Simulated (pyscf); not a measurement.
•O–SiH(OH)–F → •O–SiH(OH)–F (hydrogen shift; doublet surface; H–O broken, H–O formed). Optimised with ωB97X-D3(BJ)/def2-SVP in PySCF. MP2 and CC: frozen core, UHF for open shells. ΔMP2 is the change of the MP2 total energy from the triple- to the quadruple-zeta basis. Energies in kJ/mol from one conformer of the reactant; the path from the saddle ends in a slightly lower one.

| level | barrier | reaction energy |
|---|---|---|
| B3LYP-D3(BJ)/def2-TZVP | 116.0 | 0.0 |
| PBE0-D3(BJ)/def2-TZVP | 113.1 | 0.0 |
| M06-2X/def2-TZVP | [?] | 0.0 |
| HF/def2-TZVP | 224.7 | 0.0 |
| MP2/def2-QZVPP | 135.5 | 0.0 |
| CCSD/def2-TZVPP | 142.2 | 0.0 |
| CCSD(T)/def2-TZVPP + ΔMP2(QZVPP) | [?] | 0.0 |

**Question.** Complete the blanks.

**Answer.** 
- M06-2X/def2-TZVP, barrier: 130.1
- CCSD(T)/def2-TZVPP + ΔMP2(QZVPP), barrier: 127.8

•O–SiH(OH)–F lies 96.8 kJ/mol over its isomer HO–Si•(OH)–F (electronic energy, ωB97M-D3(BJ)). This is the saddle that the search found; another between the same sides may lie lower. The CCSD(T) − MP2 part came from the unnamed code, without density fitting, for the saddle, and from PySCF, with density fitting, for the reactant.
